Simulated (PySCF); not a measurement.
ammonium with 1 NH3 (H7N2), SMILES N.[NH4+] (of its parts, which are bonded in the computed structure), charge +1, multiplicity 1.

Coordinates come from a PBE0-D3(BJ)/def2-TZVP optimisation. A frequency run showed that this geometry is not a minimum.

Computed with SMD-B3LYP/def2-SVP run with PySCF.

Solvation free energies are E(SMD) − E(gas) at the gas-phase geometry, for 1 M in both phases.

Question: Rank water, dichloromethane, N,N-dimethylformamide by solvation free energy, most negative first.

Answer: N,N-dimethylformamide (-63.9 kcal/mol), water (-62.9 kcal/mol), dichloromethane (-58.9 kcal/mol)
